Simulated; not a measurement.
The geometry has Td symmetry (within 0.05 Å) and had no frequency check at the DFT level, so a distortion to lower symmetry isn't ruled out.

Cartesian coordinates (Å):
SMILES: C1C2CC34CC5CC67CC8CC1(C36)C1C3(C2)CC2CC1(C8)C7C(C5)(C2)C43
```xyz
58

C     -2.6703    -0.8977     0.8977
C     -1.7867    -1.7867     1.7868
C     -0.8977    -2.6702     0.8977
C      0.0000    -1.8031     0.0000
C      0.8977    -2.6703    -0.8977
C      1.7867    -1.7868    -1.7867
C      0.8977    -0.8977    -2.6703
C      0.0000     0.0000    -1.8031
C     -0.8977     0.8977    -2.6703
C     -1.7867     1.7868    -1.7867
C     -2.6703     0.8977    -0.8977
C     -1.8031     0.0000     0.0000
C     -0.8830    -0.8830    -0.8830
C     -0.8830     0.8830     0.8830
C      0.0000     0.0000     1.8031
C     -0.8977    -0.8977     2.6703
C      0.8977     0.8977     2.6703
C      1.7868     1.7867     1.7867
C      0.8977     2.6703     0.8977
C      0.0000     1.8031     0.0000
C     -0.8977     2.6703    -0.8977
C      0.8830     0.8830    -0.8830
C      1.8031     0.0000     0.0000
C      2.6702    -0.8977    -0.8977
C      2.6703     0.8977     0.8977
C      0.8830    -0.8830     0.8830
H     -3.3329    -1.5248     0.2614
H     -3.3329    -0.2613     1.5249
H     -2.4282    -2.4282     2.4282
H     -1.5249    -3.3329     0.2614
H     -0.2614    -3.3329     1.5249
H      0.2613    -3.3329    -1.5249
H      1.5248    -3.3329    -0.2613
H      2.4282    -2.4282    -2.4282
H      0.2613    -1.5249    -3.3329
H      1.5248    -0.2614    -3.3329
H     -1.5249     0.2613    -3.3329
H     -0.2613     1.5249    -3.3329
H     -2.4282     2.4282    -2.4282
H     -3.3329     0.2614    -1.5249
H     -3.3329     1.5249    -0.2613
H     -1.5273    -1.5273    -1.5273
H     -1.5272     1.5273     1.5273
H     -1.5249    -0.2613     3.3329
H     -0.2613    -1.5249     3.3329
H      0.2614     1.5249     3.3329
H      1.5249     0.2613     3.3329
H      2.4282     2.4282     2.4282
H      0.2614     3.3329     1.5249
H      1.5249     3.3329     0.2613
H     -1.5248     3.3329    -0.2613
H     -0.2613     3.3329    -1.5249
H      1.5273     1.5273    -1.5273
H      3.3329    -1.5249    -0.2613
H      3.3329    -0.2614    -1.5249
H      3.3329     0.2613     1.5248
H      3.3329     1.5248     0.2613
H      1.5273    -1.5273     1.5273
```
Charge 0, multiplicity 1.

Q: Estimate the HOMO, total energy, dipole moment, LUMO and vertical ionisation energy (Delta-SCF) that PBE-D3(BJ)/def2-SVP returns for this input.

A: 
```
Property                                        Value
--------------------------------------  -------------
HOMO                                         -5.82 eV
total energy                            -1008.2042 Ha
dipole moment                                  0.00 D
LUMO                                          0.33 eV
vertical ionisation energy (Delta-SCF)        7.68 eV
```
